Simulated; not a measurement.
Consider the ligand exchange at the Si–C bond: `[SiH3]C([SiH3])=[Se]` + `C[O][Al]([OH])[F]` → `C[O][Al]([F])[O][SiH3]` + `[SiH3]C=[Se]`.

Computed with an electronic-structure code on PBE0-D4/def2-TZVP structures; ΔE is electronic, products minus reactants. CBS: MP2 limit from def2 TZ/QZ plus the TZ coupled-cluster correction, frozen cores. This one scheme is used for every species. Functionals use def2-TZVPP. B3LYP here is the variant with VWN-RPA as its local correlation; programs differ in this. For Se outer-core shells are correlated without core-valence functions, which leaves a few kJ/mol of doubt a bond. Scalar relativity is left out up to krypton. Each species was taken in one conformer, which may not be the lowest.

```json
{"level": "PBE-D4", "ΔE (kcal/mol)": "-20.0", "difference from CCSD(T)/CBS": "4.0"}
{"level": "r2SCAN-D4", "ΔE (kcal/mol)": "-23.7", "difference from CCSD(T)/CBS": "0.3"}
{"level": "PBE0-D4", "ΔE (kcal/mol)": "-22.0", "difference from CCSD(T)/CBS": "2.0"}
{"level": "B3LYP-D4", "ΔE (kcal/mol)": "-24.3", "difference from CCSD(T)/CBS": "-0.3"}
{"level": "ωB97X-V", "ΔE (kcal/mol)": "-24.7", "difference from CCSD(T)/CBS": "-0.7"}
{"level": "ωB97M-V", "ΔE (kcal/mol)": "-24.2", "difference from CCSD(T)/CBS": "-0.2"}
{"level": "B2PLYP", "ΔE (kcal/mol)": "-25.5", "difference from CCSD(T)/CBS": "-1.5"}
{"level": "PBE", "ΔE (kcal/mol)": "-21.0", "difference from CCSD(T)/CBS": "3.0"}
{"level": "r2SCAN", "ΔE (kcal/mol)": "-23.9", "difference from CCSD(T)/CBS": "0.1"}
{"level": "PBE0", "ΔE (kcal/mol)": "-22.9", "difference from CCSD(T)/CBS": "1.1"}
{"level": "B3LYP", "ΔE (kcal/mol)": "-26.1", "difference from CCSD(T)/CBS": "-2.1"}
{"level": "HF/def2-TZVPP", "ΔE (kcal/mol)": "-31.9", "difference from CCSD(T)/CBS": "-7.9"}
{"level": "MP2/def2-TZVPP", "ΔE (kcal/mol)": "-23.6", "difference from CCSD(T)/CBS": "0.4"}
{"level": "SCS-MP2/def2-TZVPP", "ΔE (kcal/mol)": "-25.4", "difference from CCSD(T)/CBS": "-1.4"}
{"level": "CCSD/def2-TZVPP", "ΔE (kcal/mol)": "-25.8", "difference from CCSD(T)/CBS": "-1.8"}
{"level": "CCSD(T)/def2-TZVPP", "ΔE (kcal/mol)": "-24.5", "difference from CCSD(T)/CBS": "-0.5"}
{"level": "HF/def2-QZVPP", "ΔE (kcal/mol)": "-32.4", "difference from CCSD(T)/CBS": "-8.4"}
{"level": "MP2/def2-QZVPP", "ΔE (kcal/mol)": "-23.5", "difference from CCSD(T)/CBS": "0.5"}
{"level": "SCS-MP2/def2-QZVPP", "ΔE (kcal/mol)": "-25.3", "difference from CCSD(T)/CBS": "-1.3"}
{"level": "HF/CBS(def2)", "ΔE (kcal/mol)": "-32.4", "difference from CCSD(T)/CBS": "-8.4"}
{"level": "MP2/CBS(def2)", "ΔE (kcal/mol)": "-23.2", "difference from CCSD(T)/CBS": "0.8"}
{"level": "CCSD/CBS(def2)", "ΔE (kcal/mol)": "-25.3", "difference from CCSD(T)/CBS": "-1.3"}
{"level": "CCSD(T)/CBS", "ΔE (kcal/mol)": "-24.0", "difference from CCSD(T)/CBS": "0"}
```

Largest T1 diagnostic among the species: 0.014.

The D4 term adds +1.8 kcal/mol with B3LYP and +0.9 kcal/mol with PBE0; it sums over pairs of atoms, weighted by their polarisabilities, and B3LYP, whose exchange is more repulsive, gets the larger term. In def2-TZVPP, CCSD(T) changes the Hartree–Fock value by +7.4 kcal/mol (the triples alone add +1.3 kcal/mol) and MP2 changes it by +8.3 kcal/mol. From PBE to PBE0 (25 % exact exchange), in def2-TZVPP and without D4, ΔE moves by −1.9 kcal/mol.

CCSD(T)/CBS has its own doubt, a few kJ/mol and more with outer-core shells, so smaller differences from it don't rank the levels.

Wall-clock times of runs on species here (7 to 12 atoms): PBE-D4/def2-TZVPP single point (4 runs), 1.9 to 4.1 s each on 2 threads, plus one NVIDIA H100 GPU for one of the runs; MP2/def2-QZVPP single point (3 runs), 3.4 to 26 s each on 2 threads, plus one NVIDIA H100 GPU for 2 of the runs; CCSD(T)/def2-TZVPP single point (4 runs), 3.7 to 65 s each on 2 threads, plus one NVIDIA H100 GPU for 3 of the runs; B97M-V/def2-TZVPP single point (3 runs), 9.5 to 12 s each on 2 threads; CCSD(T)/def2-QZVPP single point, 19 s on one NVIDIA H100 GPU, with 2 threads; PBE0-D4/def2-TZVP vibrational analysis (3 runs), 59 s to 4 min each on 2 threads, plus one NVIDIA H100 GPU for one of the runs. They ran on AMD EPYC 7R13 or Intel Xeon at 2.7 GHz (where recorded). Some hosts and some GPUs were shared with other jobs. The program was a development build.
